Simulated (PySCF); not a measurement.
Order these species by their calculated properties.

Each SMILES stands for a single optimised conformer of the isolated species, non-relativistic unless stated. Electronic properties by PySCF.

The conformers computed, where there is a choice (atom-mapped SMILES and torsion angles):
- `[SiH3:1][O:2][c:3]1[cH:4][cH:5][cH:6][c:7]2[c:8]1[CH:9]=[CH:10][SiH2:11]2`: Si1–O2–C3–C4 -2°
- `[CH2:1]=[CH:2][GeH2:3][CH2:4][CH3:5]`: C1–C2–Ge3–C4 114°, C2–Ge3–C4–C5 178°
- `[CH2:1]=[CH:2][P@:3](=[O:4])([O-:5])[c:6]1[cH:7][cH:8][cH:9][s:10]1`: C1–C2–P3–O4 4°, C2–P3–C6–C7 -90°
- `[CH3:1][B:2]([CH3:3])[CH2:4][B:5]([F:6])[F:7]`: C1–B2–C4–B5 95°, B2–C4–B5–F6 -94°
- `[CH2:1]=[C:2]([GeH3:3])[CH2:4][CH3:5]`: C1–C2–C4–C5 121°

Question: Rank by HOMO energy, highest first (B3LYP/def2-SVPD at PBE0-D3(BJ)/def2-SVP geometries).
A. `C=[CH][GeH2][CH2]C`
B. `C[C@@H]1C[C@@H]1[GeH3]`
C. `[SiH3]OC1=C2C=C[SiH2]C2=CC=C1`
D. `C1[C@H]([GeH2][CH2]1)C`

Answer: C (-6.19 eV), D (-7.22 eV), A (-7.41 eV), B (-7.69 eV).

Question: By how much do the two ends of that ranking differ?

Answer: By 1.50 eV, between `[SiH3]Oc1cccc2c1C=C[SiH2]2` and `C[C@@H]1C[C@@H]1[GeH3]`.

Question: Rank by smallest rotational constant, highest first (PBE0-D3(BJ)/def2-SVP).
A. `C[C@@H]1C[C@@H]1[GeH3]`
B. `c1cc(c2C=C[SiH2]c2c1)O[SiH3]`
C. `CB(C)CB(F)F`
D. `C=C[P@](=O)([O-])c1cccs1`
E. `C#CC#CB(F)F`
F. `C=[CH][GeH2][CH2]C`

Answer: A (1.576 GHz), F (1.473 GHz), C (1.334 GHz), E (0.911 GHz), D (0.648 GHz), B (0.418 GHz).

Question: Rank by lowest singlet excitation, lowest first (TDDFT B3LYP/def2-SVPD at PBE0-D3(BJ)/def2-SVP geometries).
A. `C[C@@H]1C[CH2][GeH2]1`
B. `C[C@@H]1C[C@@H]1[GeH3]`
C. `C=[C]([GeH3])CC`
D. `[SiH3]Oc1cccc2c1C=C[SiH2]2`

Answer: D (4.00 eV), A (6.37 eV), C (6.52 eV), B (7.04 eV).

Question: By how much do the two ends of that ranking differ?

Answer: By 3.04 eV, between `C[C@@H]1C[C@@H]1[GeH3]` and `[SiH3]Oc1cccc2c1C=C[SiH2]2`.

Question: Rank by dipole moment, highest first (B3LYP/def2-SVPD at PBE0-D3(BJ)/def2-SVP geometries).
A. `C=[CH][GeH2][CH2]C`
B. `C[C@H]1[GeH2][CH2]C1`
C. `[SiH3]Oc1cccc2c1C=C[SiH2]2`
D. `C[C@@H]1C[C@@H]1[GeH3]`

Answer: C (1.41 D), D (0.93 D), A (0.74 D), B (0.44 D).

Question: By how much do the two ends of that ranking differ?

Answer: By 0.97 D, between `[SiH3]Oc1cccc2c1C=C[SiH2]2` and `C[C@@H]1C[CH2][GeH2]1`.

Question: Rank by electronic spatial extent ⟨r²⟩ about the centre of nuclear charge, highest first (B3LYP/def2-SVPD at PBE0-D3(BJ)/def2-SVP geometries).
A. `C[C@@H]1C[CH2][GeH2]1`
B. `C=[CH][GeH2][CH2]C`
C. `C[C@@H]1C[C@@H]1[GeH3]`
D. `[SiH3]Oc1cccc2c1C=C[SiH2]2`
E. `C=[C]([GeH3])CC`

Answer: D (2598 bohr²), B (881 bohr²), E (830 bohr²), C (800 bohr²), A (697 bohr²).

Question: By how much do the two ends of that ranking differ?

Answer: By 1901 bohr², between `[SiH3]Oc1cccc2c1C=C[SiH2]2` and `C[C@@H]1C[CH2][GeH2]1`.

Question: Rank by lowest triplet excitation (Tamm–Dancoff), highest first (TDA B3LYP/def2-SVPD at PBE0-D3(BJ)/def2-SVP geometries).
A. `C[C@@H]1C[CH2][GeH2]1`
B. `[CH]([GeH2][CH2]C)=C`
C. `[SiH3]OC1=C2C=C[SiH2]C2=CC=C1`
D. `C[C@@H]1C[C@@H]1[GeH3]`

Answer: D (6.91 eV), A (5.74 eV), B (4.31 eV), C (2.89 eV).

Wall times: PBE0-D3(BJ)/def2-SVP geometry optimisation (6 runs, 8 to 21 atoms), 22 s to 5.6 min each; TDDFT B3LYP/def2-SVPD (5 runs, 15 to 21 atoms), 99 s to 4.1 min each. They ran on one thread of Arm Neoverse V1 or Arm Neoverse V2. The times give a sense of scale, and aren't a controlled comparison. The hosts were shared, so the times are rough.
